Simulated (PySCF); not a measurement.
Input for PySCF:
```python
from pyscf import gto, scf, cc

mol = gto.M(
    atom='''
N     1.072844   -0.472334   -0.037573
Si   -0.466234    0.176594    0.025059
H     1.908143    0.009852   -0.325644
H    -0.919697   -0.037797    1.412548
H    -1.295333   -0.714284   -0.808995
H    -0.675749    1.576251   -0.365727
''',
    basis='6-31g**',
    charge=0,
    spin=1,
    verbose=3,
)

mf = scf.UHF(mol)
mf.kernel()

mycc = cc.CCSD(mf)
mycc.kernel()
print('E(CCSD) = %.10f' % mycc.e_tot)
mf.analyze()
```

Q: What SCF-reference <S^2> does CCSD/6-31G** (PySCF) give?

A: 0.759

Q: What is the computed SCF-reference dipole moment (CCSD/6-31G**)?

A: 1.80 D

Q: Estimate the SCF-reference HOMO energy that CCSD/6-31G** returns for this input.

A: -11.28 eV

These values belong to the state on which the SCF converged, which isn't shown to be the lowest.
